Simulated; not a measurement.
All-electron atom: neutral copernicium in [Rn] 5f14 6d10 7s2 (a chosen configuration; the ground configuration is not known). Calculated with a radial shooting solver on a logarithmic mesh with Libxc functionals: Dirac Kohn-Sham, PBE, spin-unpolarised, spherical densities, point nucleus.

Spin-orbit splittings of the eigenvalues, e(l+1/2) - e(l-1/2), with zeta = 2 splitting/(2l+1) and mean radii in bohr:

| shell | occ. | splitting (eV) | zeta (eV) | <r> j=l-1/2 | <r> j=l+1/2 |
|---|---|---|---|---|---|
| 2p | 6 | 10910 | 7272 | 0.03114 | 0.04462 |
| 3p | 6 | 2638 | 1759 | 0.09848 | 0.1225 |
| 3d | 10 | 447.3 | 178.9 | 0.1044 | 0.1109 |
| 4p | 6 | 751.2 | 500.8 | 0.2243 | 0.2682 |
| 4d | 10 | 120.3 | 48.14 | 0.2596 | 0.2711 |
| 4f | 14 | 35.38 | 10.11 | 0.2504 | 0.2558 |
| 5p | 6 | 214.6 | 143.0 | 0.4606 | 0.5468 |
| 5d | 10 | ? | ? | 0.5785 | 0.6042 |
| 5f | 14 | 6.306 | 1.802 | 0.7034 | 0.7205 |
| 6p | 6 | 44.14 | 29.43 | 0.9929 | 1.233 |
| 6d | 10 | 3.164 | 1.265 | 1.668 | 1.829 |

Estimate the 5d splitting.

Answer. 30.12 eV (zeta = 12.05 eV).

Cost: the calculation behind this took 0.26 s of wall time on one thread (processor not recorded).
